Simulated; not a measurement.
Values are calculated unless marked as measured or tabulated.
Species: Mg+. Configuration: [Ne] 3s1. Level of theory: scalar-relativistic Kohn-Sham, r2SCAN, spin-polarised, spherical densities, finite nucleus; open shells are filled with parallel spins first; meta-GGA in the generalised Kohn-Sham scheme; Fermi nuclear charge, rms radius 3.057 fm (a radial shooting solver on a logarithmic mesh with Libxc functionals).

Local quantities along the radius. ELF = 1/(1 + alpha^2) is the electron localisation function; alpha = (tau - tau_W)/tau_unif compares the Pauli kinetic energy density with that of the uniform gas (summed over spins). tau is taken from the large components.

```
   r/bohr * ELF (the largest magnitude, 1, reaches the edge; | marks zero)
 0.008849 |                                                      *
  0.01134 |                                                      *
  0.01465 |                                                      *
  0.01877 |                                                      *
  0.02405 |                                                      *
  0.03107 |                                                      *
  0.03982 |                                                      *
  0.05102 |                                                      *
  0.06591 |                                                      *
  0.08446 |                                                     *
   0.1082 |                                                    *
   0.1398 |                                          *
   0.1792 |                   *
   0.2296 |         *
   0.2966 |                *
     0.38 |                                  *
    0.487 |                                            *
   0.6291 |                                               *
   0.8061 |                                             *
    1.033 |                                     *
    1.334 |             *
     1.71 |    *
    2.191 |                                *
    2.831 |                                                     *
    3.627 |                                                      *
    4.648 |                                                      *
    6.004 |                                                      *
    7.694 |                                                      *
```

On this mesh the ELF has minima near r = 0.23, 1.7 bohr, which separate the shells, and maxima near 0.63 (0.87).

The calculation behind this took 0.18 s of wall time on one thread (processor not recorded).
